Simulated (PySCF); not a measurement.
Static response to an electric field

Species: Cu(PH3)(CF3), CH₃CuF₃P (singlet state).
Structure used (PBE0-D3(BJ)/def2-SVP), in Å, numbered top down from 1:
```xyz
9
CH3CuF3P angstrom
Cu     0.0205   -0.0315   -0.1653
P      0.0104   -0.0509    2.0605
H      1.0947    0.5345    2.7620
H     -0.0397   -1.2871    2.7537
H     -1.0489    0.6061    2.7369
C      0.0223    0.0246   -2.1307
F     -1.0604   -0.5621   -2.7083
F      1.0925   -0.5917   -2.6993
F      0.0412    1.2886   -2.6350
```

Level: CAM-B3LYP/def2-SVPD (PySCF), static field, nuclei fixed, core orbitals frozen in the response. The polarisability tensor in these axes (au):

```
x   56.95  0.01 -0.10
y    0.01 56.98 -0.40
z   -0.10 -0.40 81.75
```

What are the eigenvalues, a third of the trace, and Δα (Δα² = ½Σ(αi − αj)² over the three pairs)?

Principal values 56.95, 56.97 and 81.76 au; mean 65.23 au = 9.67 Å³ = 10.75 × 10⁻⁴⁰ C²·m²/J; Δα = 24.80 au (38 % of the mean).

What is the dipole moment, and where does it point?

(-0.02, -0.20, 9.12) D, 9.12 D in size, pointing from the negative to the positive side. Measured along this direction, the outermost atoms are F7, F8 and F9 at the negative end and H4, H3 and H5 at the positive end.

Find the Langevin capture rate constant for O2+ (31.990 u) meeting this molecule (165.922 u), k = 2.342 × 10⁻⁹ cm³/s × √(α in Å³ / reduced mass in u).

The reduced mass is 26.82 u, so k = 1.41 × 10⁻⁹ cm³/s. The formula leaves out the permanent dipole, which adds to the capture rate.

Sum over states: ᾱ = Σ f/ω², ω in Eh. What share falls to these 15 lowest TDDFT singlets (eV, f)? 4.74, 0.0482; 4.75, 0.0483; 5.50, 0.0062; 5.61, 0.0000; 5.62, 0.0000; 5.80, 0.0084; 5.80, 0.0101; 5.81, 0.0001; 5.84, 0.0009; 5.85, 0.0023; 6.21, 0.0070; 6.22, 0.0067; 6.50, 0.2071; 6.59, 0.0000; 6.59, 0.0000.

They add up to 7.70 au, 11.8 % of the 65.23 au; the largest single term is 3.62 au, from the state at 6.50 eV. Terms in order: 1.59, 1.59, 0.15, 0.00, 0.00, 0.19, 0.22, 0.00, 0.02, 0.05, 0.13, 0.13, 3.62, 0.00, 0.00 au. Higher excitations give the rest. The strengths listed sum to 0.345.

What would n − 1 = 2πNα be for an ideal gas of these molecules at 298.15 K and 1 atm, electronic part alone?

N = p/kT = 2.4615 × 10¹⁹ cm⁻³, so n − 1 = 2π × N × 9.67 × 10⁻²⁴ cm³ = 1495 × 10⁻⁶ at long wavelengths.

What molar refraction does this α imply?

Lorentz–Lorenz: R = (4π/3)N_A α = 2.5225 cm³/(mol·Å³) × 9.67 Å³ = 24.4 cm³/mol, in the limit of long wavelengths.

Give the eigenvalues of the traceless quadrupole moment Θ = ½Σq(3rr − r²1), origin at the centre of nuclear charge.

-2.77, -2.75, 5.53 D·Å. The values depend on the origin, since the dipole doesn't vanish. The electronic extent ⟨r²⟩ about the same centre is 1258 bohr², a root-mean-square distance of 2.10 Å for the 80 electrons.

Isolated species at its PBE0-D3(BJ)/def2-SVP geometry, gas phase.

Timing: the TDDFT CAM-B3LYP/def2-SVPD run behind this (9 atoms in its input) took 48 s (wall time) on one thread of Intel Xeon Platinum 8259CL, with a peak memory of 0.8 GiB. The host was shared with other jobs.
